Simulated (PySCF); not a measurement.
Method: GFN2-xTB geometry, PBE0/pcSseg-1 with gauge-including orbitals, in PySCF (non-relativistic Hamiltonian, rapidly exchanging positions averaged, single conformer, in vacuum).

Chemical shifts δ = σref − σ; 1H (σ = 31.72 ppm) and 13C (σ = 186.93 ppm) against TMS, all at this level. Acid and N–H amide carbonyl carbons lie up to 10 ppm further downfield in solution (hydrogen bonding). Shifts are as computed. Against solution values, carbons near 30 ppm lie about +3 ppm off and those near 130 ppm about +5 ppm. Of 1211 compounds with measured shifts, 218 miss one by over three times the rms of a fit or turn the order of signals round; such compounds aren't used in these exercises. OH and NH positions are gas-phase values without hydrogen bonding to other molecules.

Problem. Order these molecules by the shift of their most deshielded carbon, lowest δ first.
A. CNC(=O)CC(F)(F)F
B. C=CCOC(=O)[SiH2]F
C. C=CN(CC)N=C

Solution. C (142.9 ppm, alkene carbon bearing nitrogen), A (164.3 ppm, amide carbonyl carbon), B (183.6 ppm, carbonyl carbon).

Problem. Order these molecules by the shift of their most shielded carbon, lowest δ first.
A. [H]/P=P/Cc1ccccc1
B. C=CN(CC)N=C
C. C=CCOC(=O)[SiH2]F
D. CNC(=O)CC(F)(F)F

Solution. B (11.9 ppm, methyl carbon), D (29.2 ppm, methyl carbon bonded to N), A (52.4 ppm, sp3 CH2 bonded to P, on an aromatic ring), C (68.6 ppm, allylic sp3 CH2 bonded to O).

Problem. How many 13C and 1H signals does each give (equivalence by symmetry and fast rotation, but not about amide C–N or C=N bonds)? `C=CCOC(=O)[SiH2]F`, `CNC(=O)CC(F)(F)F`, `[H]/P=P/Cc1ccccc1`, `C=CN(CC)N=C`

Solution. C=CCOC(=O)[SiH2]F: 4 C, 5 H; CNC(=O)CC(F)(F)F: 4 C, 3 H; [H]/P=P/Cc1ccccc1: 5 C, 5 H; C=CN(CC)N=C: 5 C, 7 H.

Cost: 4 timed runs behind this (PBE0/pcSseg-1 NMR shielding; inputs of 15 to 17 atoms) took 22 to 99 s of wall time each, on one thread of Arm Neoverse V2 or Intel Xeon at 2.5 GHz (where recorded). Some hosts were shared, so the times are rough.
